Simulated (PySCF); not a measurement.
# Telling isomers of C$_{4}$H$_{10}$FNSi$_{3}$ apart by NMR

Level of theory: NMR shieldings at PBE0/pcSseg-1/GIAO, geometry: GFN2-xTB, in PySCF 2.14.0 with density-fitted response routines (one averaged value for each set of equivalent atoms, no relativistic terms, a single conformation, isolated molecule).

δ = σ(ref) − σ, references computed at the same level: ¹H (31.72 ppm), ¹³C (186.93 ppm) vs TMS. Splittings of carbon signals by F and P are missing where no couplings were computed. Where no couplings were computed, multiplicities follow the n + 1 count of equivalent neighbours, and m marks all less simple cases (inequivalent or close neighbours, rings, F or P nearby). Shifts are as computed. Against solution values, carbons near 30 ppm lie about +3 ppm off and those near 130 ppm about +5 ppm. Of 1211 compounds with measured shifts, 218 miss one by over three times the rms of a fit or turn the order of signals round; such compounds aren't used in these exercises.

(1) Tabulate the signals of `N#C[C@@H]1C[SiH2][SiH2][C@@H](F)[SiH2]1`, `C[SiH2][SiH2]/C(=C\F)[SiH2]C#N` and their relative energies.

(2) What is the quickest way to tell N#C[C@@H]1C[SiH2][SiH2][C@@H](F)[SiH2]1 from C[SiH2][SiH2]/C(=C\F)[SiH2]C#N?

Answers

(1) 
```json
{"SMILES": "N#C[C@@H]1C[SiH2][SiH2][C@@H](F)[SiH2]1", "carbon types": "1×C 2×CH 1×CH2", "δC": "126.7, 82.0, 14.0, 6.9", "δH": "5.66 (m, 1H), 4.64 (m, 1H), 4.26 (m, 1H), 4.23 (m, 1H), 4.23 (m, 1H), 4.10 (m, 1H), 4.03 (m, 1H), 2.11 (m, 1H), 1.94 (m, 1H), 1.26 (m, 1H)", "E rel. (kcal/mol)": "0.0"}
{"SMILES": "C[SiH2][SiH2]/C(=C\\F)[SiH2]C#N", "carbon types": "2×C 1×CH 1×CH3", "δC": "172.0, 123.2, 105.3, -8.4", "δH": "7.13 (m, 1H), 4.69 (s, 2H), 4.41 (t, 2H), 4.04 (m, 2H), 0.34 (t, 3H)", "E rel. (kcal/mol)": "1.7"}
```

Energies are electronic energies at PBE0/pcSseg-1 on these geometries, without zero-point or thermal terms, each for the one conformer computed, which needn't be the lowest.

(2) Both give the same number of carbon signals, but DEPT or the intensities differ. The first has an sp3 CH bonded to F and 2 Si at 82.0 ppm, the second an alkene CH at 172.0 ppm. Their most deshielded carbons lie at 126.7 and 172.0 ppm. In the proton spectra the most deshielded non-exchanging signals are 5.66 (m, 1H) and 7.13 (m, 1H).

Timing: of two timed runs behind this (PBE0/pcSseg-1 NMR shielding; inputs of 19 atoms), the shorter needed 50 s of wall time and the longer 61 s, on one thread of Arm Neoverse V1. The hosts were shared with other jobs, which can slow a run.
